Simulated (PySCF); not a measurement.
Isomers C₄H₉NOSi₂:

A. `CO[SiH2][C@@H]1[SiH2][C@H]1C#N`
B. `InChI=1S/C4H9NOSi2/c1-6-7-4-2-8(4)3-5/h4,8H,2,7H2,1H3/t4-,8-/m0/s1`
C. SMILES C(N[Si@@H](C#C)C)(=O)[SiH3]
D. `O=CC#CCN([SiH3])[SiH3]`
E. `C[SiH2]/C=C(\C#N)O[SiH3]`

Spectrum 1. 13C{1H} NMR (computed): δ 127.5 (C), 54.0 (CH3), 4.3 (CH), -6.5 (CH).

Spectrum 2. 13C{1H} NMR (computed): δ 180.4 (CH), 103.8 (C), 90.8 (C), 42.6 (CH2).

Spectrum 3. 13C{1H} NMR (computed): δ 143.3 (C), 128.6 (CH), 119.1 (C), -6.6 (CH3).

Spectrum 4. 13C{1H} NMR (computed): δ 190.5 (C), 102.5 (CH), 90.4 (C), 0.2 (CH3).

Spectrum 5. 13C{1H} NMR (computed): δ 125.0 (C), 54.0 (CH3), 2.5 (CH2), 1.4 (CH).

[PySCF: GIAO PBE0/pcSseg-1 shieldings; GFN2-xTB structure; one computed conformer; in vacuum; equivalent nuclei averaged; non-relativistic]

Referencing at the same level of theory: TMS for 13C (σ = 186.93 ppm). Acid and N–H amide carbonyl carbons lie up to 10 ppm further downfield in solution (hydrogen bonding). Shifts are as computed. Against solution values, carbons near 30 ppm lie about +3 ppm off and those near 130 ppm about +5 ppm. Of 1309 compounds with measured shifts, 239 miss one by over three times the rms of a fit or turn the order of signals round; such compounds aren't used in these exercises.

**Question.** Match each spectrum to its structure.

**Answer.** 1–A, 2–D, 3–E, 4–C, 5–B.

- Spectrum 1 (A): 4 13C signals; δC 127.5 is a nitrile carbon; δC 54.0 is a methyl carbon bonded to O.
- Spectrum 2 (D): 4 13C signals; δC 180.4 is an aldehyde carbonyl carbon; δC 103.8 is an alkyne carbon.
- Spectrum 3 (E): 4 13C signals; δC 143.3 is an alkene carbon bearing oxygen; δC 119.1 is a nitrile carbon.
- Spectrum 4 (C): 4 13C signals; δC 102.5 is a terminal alkyne carbon; δC 90.4 is an alkyne carbon.
- Spectrum 5 (B): 4 13C signals; δC 125.0 is a nitrile carbon; δC 54.0 is a methyl carbon bonded to O.

Time and hardware: 5 timed runs behind this (PBE0/pcSseg-1 NMR shielding; inputs of 17 atoms) took 39 to 65 s of wall time each (median 63 s), on one thread of Arm Neoverse N1 or Arm Neoverse V1. The hosts were shared with other jobs.
